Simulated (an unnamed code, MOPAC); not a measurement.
Gas-phase reaction in SMILES: SS (H2S2) + H+ -> S[SH2+] (at S, the best of the heteroatom sites tried; carbon was not tried)

Wanted: proton affinity (enthalpy at 298 K), in kcal/mol. Positive where the reaction releases energy. Terms: no dispersion term unless named; frozen cores in correlated levels; 6-31G* and kin with 6d, 5d where marked; spin-orbit terms left out; non-relativistic. CBS(X,Y): correlation extrapolated as X^-3; Hartree-Fock from the larger set. Ab initio and DFT rows: single points at B3LYP-D3(BJ) geometries (unnamed code), with unscaled harmonic terms from B3LYP/6-31G* at its own minima. Semi-empirical rows: MOPAC heats of formation at their own minima for 298 K, the proton's as measured.

```json
[
 {"species": "SS (H2S2)", "coefficient": "+1", "E at B3LYP/6-31G* (unnamed code), Eh": "-797.57150", "E at wB97M-V/def2-TZVPD (unnamed code), Eh": "-797.56225", "H(298 K) - E, kcal/mol": "14.21", "heat of formation at AM1 (MOPAC), kcal/mol": "8.54"},
 {"species": "H+", "coefficient": "+1", "E at B3LYP/6-31G* (unnamed code), Eh": "0.00000", "E at wB97M-V/def2-TZVPD (unnamed code), Eh": "0.00000", "H(298 K) - E, kcal/mol": "1.48", "heat of formation at AM1 (MOPAC), kcal/mol": "365.69"},
 {"species": "S[SH2+]", "coefficient": "-1", "E at B3LYP/6-31G* (unnamed code), Eh": "-797.85102", "E at wB97M-V/def2-TZVPD (unnamed code), Eh": "-797.84371", "H(298 K) - E, kcal/mol": "20.89", "heat of formation at AM1 (MOPAC), kcal/mol": "196.13"}
]
```

Coupled cluster (unnamed code) is a level with limits of its own, used here on species with T1 under 0.025 (0.045 for open shells) and stable references: CCSD(T)/CBS(def2-TZVPPD,def2-QZVPPD). Value to compare with, CCSD(T)/CBS(def2-TZVPPD,def2-QZVPPD) (unnamed code): 173.3 kcal/mol. 1 Eh = 627.5095 kcal/mol.

Q: Compute it at each level from the table, and compare with CCSD(T)/CBS(def2-TZVPPD,def2-QZVPPD) (unnamed code).

A: 
- B3LYP/6-31G*: the sum of coefficient times E is 0.27952 Eh, or 175.40 kcal/mol; the thermal terms add -5.20. Result: 170.2 kcal/mol. Its difference against CCSD(T)/CBS(def2-TZVPPD,def2-QZVPPD) (unnamed code) is -3.1 kcal/mol.
- wB97M-V/def2-TZVPD: the sum of coefficient times E is 0.28146 Eh, or 176.62 kcal/mol; the thermal terms add -5.20. Result: 171.4 kcal/mol. Its difference against CCSD(T)/CBS(def2-TZVPPD,def2-QZVPPD) (unnamed code) is -1.9 kcal/mol.
- AM1: the sum of coefficient times heat of formation is 178.10 kcal/mol; it needs no thermal term. Its difference against CCSD(T)/CBS(def2-TZVPPD,def2-QZVPPD) (unnamed code) is 4.8 kcal/mol.
